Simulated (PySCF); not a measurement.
A PySCF script (with the pyscf-properties extension) for the NMR shieldings of `C[C@@H]1C[C@H](F)[C@@H](F)[Se][SiH2]1`, C₅H₁₀F₂SeSi, on a GFN2-xTB geometry:

```python
import basis_set_exchange as bse
import numpy as np
from pyscf import gto, dft
from pyscf.prop import nmr

atoms = """
C    -2.026772   -0.803021    0.982526
C    -0.931755   -0.428558   -0.012116
C     0.444453   -0.666811    0.612458
C     1.611637   -0.560371   -0.365037
F     2.713092   -1.130680    0.249903
C     2.012715    0.860976   -0.744871
F     3.169381    0.826703   -1.458202
Se    0.701397    1.773740   -1.923290
Si   -1.112887    1.379752   -0.599293
H    -1.952969   -0.195607    1.881157
H    -3.009194   -0.645834    0.545564
H    -1.944675   -1.849093    1.272376
H    -1.025904   -1.091133   -0.880062
H     0.482268   -1.679342    1.026318
H     0.611582    0.027580    1.441007
H     1.437759   -1.149569   -1.275594
H     2.198734    1.478539    0.142764
H    -1.111518    2.289492    0.551095
H    -2.277147    1.572488   -1.454164
"""
names = dict.fromkeys(["C", "F", "Se", "Si", "H"], "pcSseg-1")
basis = {el: gto.basis.parse(bse.get_basis(n, elements=[el], fmt="nwchem")) for el, n in names.items()}
mol = gto.M(atom=atoms, basis=basis, charge=0, verbose=0)
mf = dft.RKS(mol, xc="PBE0")
mf.grids.level = 2
mf.grids.alignment = dft.numint.BLKSIZE   # the property module wants whole blocks of grid points
mf.conv_tol = 1e-9
mf.kernel()

calc = nmr.RKS(mf)   # GIAO
C = mf.mo_coeff
Co = C[:, mf.mo_occ > 0]
resp = mf.gen_response(singlet=True, hermi=2)
def vind(x):   # induced exchange potential for any number of trial vectors
    d = np.einsum("pi,xij,qj->xpq", C, 2 * x.reshape(-1, C.shape[1], Co.shape[1]), Co, optimize=True)
    return np.einsum("xpq,pi,qj->xij", resp(d - d.transpose(0, 2, 1)), C, Co, optimize=True).ravel()
mo1, _ = nmr.rhf.solve_mo1(calc, with_cphf=vind)
sigma = calc.kernel(mo1)
for i, s in enumerate(sigma):   # ppm
    w = np.linalg.eigvalsh((s + s.T) / 2)
    print("%2d %-2s iso %8.1f  s11 %8.1f  s22 %8.1f  s33 %8.1f" % (i, mol.atom_pure_symbol(i), w.mean(), *w))
```

Task: What does it print?

Result: 
```
 0 C  iso    167.4  s11    151.4  s22    161.1  s33    189.5
 1 C  iso    162.0  s11    154.1  s22    159.0  s33    173.0
 2 C  iso    143.9  s11    114.3  s22    147.7  s33    169.7
 3 C  iso     88.7  s11     62.5  s22     74.5  s33    129.2
 4 F  iso    358.5  s11    325.2  s22    366.2  s33    384.3
 5 C  iso     85.0  s11     45.8  s22     78.0  s33    131.2
 6 F  iso    370.1  s11    348.2  s22    370.7  s33    391.3
 7 Se iso   1881.5  s11   1569.1  s22   1578.6  s33   2496.9
 8 Si iso    374.1  s11    329.9  s22    368.8  s33    423.5
 9 H  iso     30.8  s11     26.6  s22     29.0  s33     36.8
10 H  iso     30.4  s11     25.2  s22     28.2  s33     37.9
11 H  iso     30.4  s11     25.6  s22     27.9  s33     37.8
12 H  iso     30.4  s11     26.2  s22     30.3  s33     34.7
13 H  iso     29.5  s11     24.1  s22     29.5  s33     34.8
14 H  iso     30.1  s11     27.6  s22     29.6  s33     33.2
15 H  iso     26.8  s11     23.9  s22     26.7  s33     29.6
16 H  iso     25.6  s11     22.3  s22     25.5  s33     28.9
17 H  iso     27.0  s11     22.5  s22     25.7  s33     32.8
18 H  iso     27.0  s11     22.9  s22     24.9  s33     33.3
```

These numbers come from an equivalent density-fitted implementation of the same equations, which agrees with the script to about 0.01 ppm for H and up to a few tenths of a ppm for heavy atoms, so last digits may differ.

Relativistic effects, spin–orbit coupling among them, are left out; they matter for Se and for the light atoms bonded to it.

Size and cost of the density-fitted run: 234 basis functions, 2.1 min wall time on 1 thread of an Arm Neoverse N1, shared host; peak memory 1 GiB.
